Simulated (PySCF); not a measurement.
An excited-state job on In(NCMe)Cl3 (`CC#[N]->[In]([Cl])([Cl])[Cl]`).

Computed with TDDFT wB97X-D/def2-SVPD, vertical, gas phase, core orbitals frozen in the response, def2 core potentials past Kr (PySCF 2.14.0, density-fitted response routines). Geometry: PBE0-D3(BJ)/def2-SVP. The input is one job of a driver script: a line of settings, then coordinates in Å.

Command:
```bash
OMP_NUM_THREADS=1 python probes_run.py task.json out
```

Input:
```
{"job": {"kind": "uv", "xc": "wB97X-D", "basis": "def2-SVPD", "ip": true, "nstates": 10}, "charge": 0, "multiplicity": 1}
In     0.191012     0.042167    -2.545042
N      0.084352     0.013783    -0.230311
C     -0.013069    -0.016128     0.916565
C     -0.142292    -0.056056     2.354959
H     -1.205935    -0.119378     2.626203
H      0.289270     0.856147     2.790916
H      0.385730    -0.935928     2.749275
Cl     2.516312     0.064868    -2.823483
Cl    -0.999473     2.021197    -2.913273
Cl    -0.981246    -1.947421    -2.921389
```

Q: Estimate the output.

A: 
```
coarse grid: 49936 points
cycle   1  E = -1702.1954671294  dE = -2.050e+01  |g| = 2.030e+00  |ddm| = 1.531e+01
cycle   2  E = -1702.0635282192  dE =  1.319e-01  |g| = 2.293e+00  |ddm| = 9.158e+00
cycle   3  E = -1703.1064163750  dE = -1.043e+00  |g| = 5.289e-01  |ddm| = 3.363e+00
cycle   4  E = -1703.1572958789  dE = -5.088e-02  |g| = 1.860e-01  |ddm| = 6.212e-01
cycle   5  E = -1703.1645472351  dE = -7.251e-03  |g| = 1.932e-02  |ddm| = 2.634e-01
cycle   6  E = -1703.1646538215  dE = -1.066e-04  |g| = 4.646e-03  |ddm| = 3.458e-02
cycle   7  E = -1703.1646629659  dE = -9.144e-06  |g| = 1.057e-03  |ddm| = 1.302e-02
final grid: 98808 points
cycle   8  E = -1703.1657953728  dE = -1.038e-05  |g| = 2.570e-03  |ddm| = 2.220e-02
cycle   9  E = -1703.1657954478  dE = -7.503e-08  |g| = 2.515e-03  |ddm| = 6.978e-03
cycle  10  E = -1703.1657967495  dE = -1.302e-06  |g| = 6.670e-04  |ddm| = 3.627e-03
cycle  11  E = -1703.1657968425  dE = -9.300e-08  |g| = 9.028e-05  |ddm| = 6.503e-04
cycle  12  E = -1703.1657968448  dE = -2.291e-09  |g| = 2.756e-05  |ddm| = 1.640e-04
cycle  13  E = -1703.1657968452  dE = -3.665e-10  |g| = 4.726e-06  |ddm| = 9.177e-05
converged SCF energy = -1703.1657968452

Static polarisability (au): isotropic 105.800, principal 102.112 103.250 112.038

Singlet excitations
state   eV       nm        f      main configurations
  1   5.7342    216.2   0.00013   H->L 0.92
  2   5.8911    210.5   0.00307   H-3->L 0.62, H-1->L 0.32
  3   5.8935    210.4   0.00299   H-4->L 0.73, H-2->L 0.21
  4   5.9629    207.9   0.08167   H-1->L 0.56, H-3->L 0.31
  5   5.9901    207.0   0.08345   H-2->L 0.69, H-4->L 0.20
  6   6.1889    200.3   0.07103   H-5->L 0.93
  7   7.4440    166.6   0.10028   H-6->L 0.52, H->L+2 0.22
  8   7.4602    166.2   0.09789   H-7->L 0.43, H->L+1 0.34
  9   7.5913    163.3   0.00018   H-3->L+2 0.22, H-1->L+2 0.19, H-10->L+2 0.12
 10   7.6291    162.5   0.01171   H->L+2 0.27, H-4->L+1 0.22, H->L+1 0.12

Triplet excitations (Tamm-Dancoff, eV): 5.4049 5.4544 5.4711 5.5866
Vertical ionisation energy (delta-SCF) = 10.7985 eV
Vertical electron affinity (delta-SCF) = 0.0543 eV
```

The SCF starts on a coarse grid where the log names one; the energy can jump when the final grid takes over, and dE then counts from the start density on the new grid. H and L stand for HOMO and LUMO; the number after each pair is its weight.

Q: Give S1 in cm⁻¹ and kJ/mol.

A: 5.7342 eV × 8065.54 = 46249 cm⁻¹; × 96.485 = 553.3 kJ/mol.

Q: How does the lowest singlet excitation compare with the HOMO–LUMO gap?

A: HOMO -10.42 eV and LUMO -0.12 eV give a gap of 10.30 eV; S1 at 5.73 eV lies 4.57 eV below it.

Summary of the converged run: HOMO -10.42 eV, LUMO -0.12 eV; lowest singlet 5.73 eV; lowest triplet 5.40 eV (Tamm–Dancoff); mean polarisability 105.8 au.

Atoms past krypton carry effective core potentials; spin–orbit coupling is left out.

The run took 5.3 min of wall time (with the writing of density and orbital grids) on one thread, Arm Neoverse V1 (aarch64), no GPU, shared host with 64 logical CPUs at a one-minute load of 34, and the process peaked at 1.1 GiB of memory.
Labels such as C1 count atoms from 1, the log's own numbers from 0.

wB97X-D is run here without its empirical dispersion term; that term would change no orbital, density or response property at a fixed geometry.
